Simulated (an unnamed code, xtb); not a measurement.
One start relaxed at several levels (xtb for GFN2-xTB, else the unnamed code in def2-TZVP with def2 ECPs; the unnamed code runs restricted): [ZrFCl2]+, start shape: trigonal planar.

```xyz
4

Zr    -0.0062     0.0870    -0.0799
F     -0.1350     1.8814    -1.7269
Cl    -2.3243    -0.5497     1.5639
Cl     2.4655    -1.4187     0.2428
```
Charge +1, spin multiplicity 1.

The start has about C2v symmetry, which a relaxation tends to keep; saddle points are then followed down their imaginary modes, and whether a run stops on one can hang on numerical noise. Bonds are judged by distance (1.2 times the sum of covalent radii, 1.32 for bridging hydrogen, 1.5 where pieces are held stiffly; atoms across a flat four-ring of two O, N, S or halogen bridges, and doubly bridged s-block atoms, are not joined).

| level | first stationary point | lowering from it (kcal/mol) | final structure | point group | Cl–Zr bonds (Å) | F–Zr bonds (Å) | lowest mode (cm⁻¹) | rough cost (core-s, shared machine) |
|---|---|---|---|---|---|---|---|---|
| GFN2-xTB | first-order saddle, 113i cm⁻¹ | 11.9 | same bonds, pyramidal, angles summing to 293° | Cs | 2.243 | 1.843 | 123 | - |
| PBE0-D3(BJ) | first-order saddle, 88i cm⁻¹ | 3.4 | same bonds, pyramidal, angles summing to 327° | Cs | 2.253 | 1.836 | 105 | 100 |
